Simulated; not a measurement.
`FC1([TeH])CO1` and `FC1(Cl)CO1` differ in one atom or group.

PBE0-D4/def2-TZVP geometries, multiplicity 1.

Elements past krypton have def2 core potentials.

| property | `FC1([TeH])CO1` |
| --- | --- |
| HOMO energy (B3LYP/def2-TZVPP) / eV | -6.43 |
| zero-point energy (PBE0-D4/def2-TZVP) / kJ/mol | 120.7 |
| HOMO energy (PBE0/def2-TZVPP) / eV | -6.65 |
| LUMO energy (B3LYP/def2-TZVPP) / eV | -1.37 |
| size of the dipole moment (PBE/def2-TZVPP) / D | 1.65 |
| ideal-gas entropy at 298 K and 1 bar (rigid rotor, harmonic PBE0-D4/def2-TZVP) / J/(mol·K) | 335 |

Give the same properties after the change, and the shifts. (An estimate is asked.)

Computed: 
| property | `FC1(Cl)CO1` | shift |
| --- | --- | --- |
| HOMO energy (B3LYP/def2-TZVPP) / eV | -8.68 | -2.25 |
| zero-point energy (PBE0-D4/def2-TZVP) / kJ/mol | 106.9 | -13.8 |
| HOMO energy (PBE0/def2-TZVPP) / eV | -8.93 | -2.28 |
| LUMO energy (B3LYP/def2-TZVPP) / eV | 0.21 | 1.58 |
| size of the dipole moment (PBE/def2-TZVPP) / D | 2.09 | 0.44 |
| ideal-gas entropy at 298 K and 1 bar (rigid rotor, harmonic PBE0-D4/def2-TZVP) / J/(mol·K) | 295 | -40 |

With PBE0 the HOMO falls by 2.28 eV and the LUMO rises by 1.64 eV, so the gap widens by about 3.92 eV. PBE moves the HOMO by -1.87 eV and ωB97M-V by -2.43 eV. The zero-point energy changes by -13.8 kJ/mol with -3 modes. Dipoles are sizes alone; their direction can turn.

B3LYP here is the variant with VWN-RPA as its local correlation; programs differ in this.

Spin–orbit coupling is left out; it splits and shifts lone-pair levels of the heavy atoms by tenths of an eV.

Positive LUMOs are unbound, so they and the gaps depend on the basis.

Wall times of runs on species here (7 to 8 atoms): PBE0-D4/def2-TZVPP single point (2 runs), 2.6 to 3.1 s each; B97M-V/def2-TZVPP single point (2 runs), 7.5 to 11 s each; wB97M-V/def2-TZVPP single point (2 runs), 10 to 12 s each; PBE0-D4/def2-TZVP relaxation (2 runs), 35 to 38 s each; PBE0-D4/def2-TZVP vibrational analysis (2 runs), 2 min each. They ran on 2 to 4 threads of Arm Neoverse V1. The hosts were shared, so the times are rough. The program was a development build.
